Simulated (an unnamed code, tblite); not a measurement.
Cost and result up the ladder for Cu(THT)(CN) (C5H8CuNS) (16 atoms). Charge 0, multiplicity 1. Geometry: PBE-D4/def2-SVP.

```xyz
16

Cu   -1.922   -1.054   -0.840
S    -1.311    0.227    0.864
C    -0.345    1.539   -0.067
C     1.139    1.246    0.191
C     1.295   -0.269    0.374
C     0.227   -0.683    1.382
H    -0.671    2.528    0.309
H    -0.619    1.455   -1.136
H     1.760    1.633   -0.643
H     1.469    1.767    1.115
H     1.120   -0.796   -0.589
H     2.308   -0.544    0.731
H    -0.002   -1.766    1.390
H     0.472   -0.357    2.413
C    -2.337   -2.123   -2.282
N    -2.580   -2.804   -3.213
```

The unnamed code on 4 threads of Arm Neoverse V2 on a shared host; xTB runs through tblite. Times are rough, summed over both states, and most runs start from the orbitals of an earlier one. HSE06-D4/def2-TZVP serves as the yardstick here, not as an exact answer. The other state is a doublet.

The xTB rows come from tblite. HSE06 is defined as in plane-wave codes, on full-range PBE exchange.

Raw xTB energies of ions are shifted by several eV.

```csv
level,functions,wall time,vertical IE (eV),difference from HSE06-D4/def2-TZVP (eV)
GFN2-xTB,50,-,12.60,3.50
GFN1-xTB,58,-,13.53,4.43
PBE-D4/def2-TZVP,316,18 s,8.93,-0.17
HSE06-D4/def2-TZVP,316,40 s,9.09,0.00
```
